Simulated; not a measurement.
PBE exchange is replaced step by step with exact exchange (0 % is PBE, 25 % PBE0; no dispersion term), basis def2-SVP. System: the cluster In₃P₂Cl₃ (the lowest singlet isomer of a short search). Total charge 0; singlet. Geometry: PBE-D4/def2-SVP.

Geometry of the singlet:

```xyz
8

In   -1.987   -0.230    1.462
In    1.424    0.084   -0.511
In   -1.622    0.256   -2.614
P     0.453   -0.316    3.230
P     2.153   -0.205    2.263
Cl   -0.698   -1.685   -0.556
Cl   -0.785    1.710   -0.160
Cl    1.061    0.385   -3.114
```

In the def2 sets In takes a core potential; there is no spin–orbit coupling. The restricted singlet is unstable towards broken spin symmetry in Hartree–Fock (as tested in another run); at PBE-D4/def2-SVP, PBE with 10 % exact exchange/def2-SVP, PBE with 15 % exact exchange/def2-SVP, PBE0-D4/def2-SVP and others this wasn't settled. The structure comes from a short search, and lower isomers may exist.

```json
{"exact exchange (%)": "10", "HOMO (eV)": "-5.70", "LUMO (eV)": "-3.40", "gap (eV)": "2.30"}
{"exact exchange (%)": "15", "HOMO (eV)": "-5.85", "LUMO (eV)": "-3.27", "gap (eV)": "2.58"}
{"exact exchange (%)": "25", "HOMO (eV)": "-6.14", "LUMO (eV)": "-3.02", "gap (eV)": "3.12"}
{"exact exchange (%)": "40", "HOMO (eV)": "-6.59", "LUMO (eV)": "-2.71", "gap (eV)": "3.88"}
```

**Question.** Estimate the row for 0 %.

**Answer.** 
| exact exchange (%) | HOMO (eV) | LUMO (eV) | gap (eV) |
| --- | --- | --- | --- |
| 0 | -5.41 | -3.68 | 1.74 |

Timing: 5 timed runs behind this (inputs of 8 atoms) took 4.7 to 10 s of wall time each (median 9 s), on 2 threads of AMD EPYC 7R13. For example: PBE-D4/def2-SVP single point, 4.7 s; PBE0-D4/def2-SVP single point, 9.5 s. Launch command: `dft run in.yaml --threads 2 --pin off --events-out ev --progress --plain --max-ram 32768MiB --backend cpu`. This isn't a like-for-like benchmark. The hosts were shared, and the program was a development build.
